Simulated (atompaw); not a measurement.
## Pseudopotential generation for holmium: PAW (atompaw), LDA (PW92), scalar-relativistic.

holmium (Ho), PAW, made with atompaw 4.2.0.5 (LDA (PW92), scalar-relativistic). Core [Xe] 4f10, reference 5d1 6s1 6p1. Waves: 6s (bound): rc 3.00 bohr; 6s channel at 2.6 Ry: rc 3.00 bohr; 6p (bound): rc 3.00 bohr; 6p channel at 0.6 Ry: rc 3.00 bohr; 5d (bound): rc 2.45 bohr; 5d channel at 0.5 Ry: rc 3.00 bohr; 5f channel at 0.45 Ry: rc 3.00 bohr. Local part: troulliermartins scheme with l = 4 at -0.5 Ry, radius 2.60 bohr. Core correction: smooth core density matched at 2.50 bohr. Augmentation charge: gaussian compensation charge, radius 2.40 bohr; PAW radius 3.00 bohr; waves and projectors: custom polynom2 7 10 vanderbiltortho.

(1) Does the generator finish with these settings?

Results:

(1) No. atompaw 4.2.0.5 stopped with "atompaw: The overlap operator has at least one negative eigenvalue!": the overlap operator built from these waves and projectors is not positive definite.

The atompaw run behind this lasted 9.4 s of wall time on one thread (processor not recorded).
